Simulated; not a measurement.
Results of a calculation; reference values are marked as such.
Task: Db3+, 102 electrons, occupied as [Hg] 5f14 6p4 6d2 6f2 (not the ground configuration). Level of theory: Dirac Kohn-Sham, PBE, spin-unpolarised, spherical densities, finite nucleus; open shells fill j = l - 1/2 first; Fermi nuclear charge, rms radius 5.96 fm (estimated from 0.836 A^(1/3) + 0.57 fm) (a radial shooting solver on a logarithmic mesh with Libxc functionals).

Spin-orbit splittings of the eigenvalues, e(l+1/2) - e(l-1/2), with zeta = 2 splitting/(2l+1) and mean radii in bohr:

| shell | occ. | splitting (eV) | zeta (eV) | <r> j=l-1/2 | <r> j=l+1/2 |
|---|---|---|---|---|---|
| 2p | 6 | 7572 | 5048 | 0.03592 | 0.04810 |
| 3p | 6 | 1803 | 1202 | 0.1111 | 0.1328 |
| 3d | 10 | 331.9 | 132.8 | 0.1136 | 0.1197 |
| 4p | 6 | 500.1 | 333.4 | 0.2531 | 0.2937 |
| 4d | 10 | 85.91 | 34.36 | 0.2861 | 0.2974 |
| 4f | 14 | 24.53 | 7.009 | 0.2781 | 0.2834 |
| 5p | 6 | ? | ? | 0.5285 | 0.6119 |
| 5d | 10 | 19.69 | 7.876 | 0.6596 | 0.6868 |
| 5f | 14 | 3.410 | 0.9743 | 0.8721 | 0.8948 |
| 6p | 4 | 24.34 | 16.23 | 1.195 | 1.422 |
| 6d | 2 | 2.141 | 0.8562 | 1.836 | 1.922 |
| 6f | 2 | 0.1240 | 0.03543 | 3.688 | 3.735 |
| 7p | 0 | 4.293 | 2.862 | 2.815 | 3.253 |

Estimate the 5p splitting.

Result: 135.1 eV (zeta = 90.06 eV).

The run behind this needed 0.31 s of wall time on one thread (processor not recorded).
